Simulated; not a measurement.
Values are calculated unless marked as measured or tabulated.
All-electron atom: neutral livermorium in [Rn] 5f14 6d10 7s2 7p4 (a chosen configuration; the ground configuration is not known). Code: a radial shooting solver on a logarithmic mesh with Libxc functionals. Model: scalar-relativistic Kohn-Sham, TASK exchange with Perdew-Wang LDA correlation, spin-polarised, spherical densities, finite nucleus; open shells are filled with parallel spins first (spin-orbit coupling, left out, can overturn this in heavy ions); meta-GGA in the generalised Kohn-Sham scheme; Fermi nuclear charge, rms radius 6.12 fm (estimated from 0.836 A^(1/3) + 0.57 fm).

Local quantities along the radius. ELF = 1/(1 + alpha^2) is the electron localisation function; alpha = (tau - tau_W)/tau_unif compares the Pauli kinetic energy density with that of the uniform gas (summed over spins); r v_xc is r times the local exchange-correlation potential of spin up (hartree bohr, multiplicative part alone); 4 pi r^2 rho is in e/bohr. tau is taken from the large components.

| r (bohr) | ELF | alpha | r v_xc | 4 pi r^2 rho |
|---|---|---|---|---|
| 0.0009642 | 1.000 | 0.01678 | -0.3446 | 82.82 |
| 0.001328 | 0.999 | 0.02346 | -0.3561 | 107.9 |
| 0.001814 | 0.999 | 0.03448 | -0.3703 | 134.9 |
| 0.002498 | 0.997 | 0.05525 | -0.3801 | 161.6 |
| 0.00344 | 0.991 | 0.09772 | -0.3932 | 181.8 |
| 0.004738 | 0.964 | 0.1945 | -0.4906 | 188.8 |
| 0.006524 | 0.843 | 0.4315 | -0.7062 | 179.4 |
| 0.008985 | 0.529 | 0.9441 | -0.6096 | 160.9 |
| 0.01237 | 0.333 | 1.415 | -0.6323 | 155.2 |
| 0.01704 | 0.473 | 1.056 | -0.8116 | 183.8 |
| 0.02328 | 0.715 | 0.6311 | -0.9553 | 231.2 |
| 0.03206 | 0.729 | 0.6101 | -1.117 | 243.5 |
| 0.04415 | 0.442 | 1.125 | -1.090 | 204.8 |
| 0.0608 | 0.408 | 1.204 | -1.247 | 204.5 |
| 0.08372 | 0.683 | 0.6816 | -1.511 | 246.4 |
| 0.1153 | 0.510 | 0.9800 | -1.552 | 202.1 |
| 0.1588 | 0.405 | 1.212 | -1.628 | 173.8 |
| 0.2187 | 0.699 | 0.6568 | -1.919 | 189.4 |
| 0.2987 | 0.409 | 1.202 | -1.667 | 108.6 |
| 0.4114 | 0.480 | 1.041 | -1.805 | 82.47 |
| 0.5665 | 0.617 | 0.7874 | -1.971 | 72.98 |
| 0.7802 | 0.434 | 1.143 | -1.766 | 39.90 |
| 1.074 | 0.551 | 0.9030 | -1.724 | 23.98 |
| 1.48 | 0.515 | 0.9698 | -1.564 | 12.56 |
| 2.038 | 0.461 | 1.081 | -1.425 | 5.625 |
| 2.806 | 0.547 | 0.9103 | -1.328 | 2.456 |
| 3.834 | 0.529 | 0.9433 | -1.267 | 0.8895 |
| 5.279 | 0.207 | 1.955 | 0.2220 | 0.1743 |
| 7.27 | 0.015 | 8.143 | 0.007415 | 0.01515 |
| 10.01 | 0.000 | 61.26 | -0.1134 | 0.0005325 |

On this mesh the ELF has minima near r = 0.012, 0.052, 0.14, 0.35, 0.78, 2.0 bohr, which separate the shells, and maxima near 0.027 (0.76), 0.084 (0.68), 0.22 (0.70), 0.48 (0.64), 1.3 (0.56), 3.3 (0.57).

Timing: the calculation behind this took 0.41 s of wall time on one thread (processor not recorded).
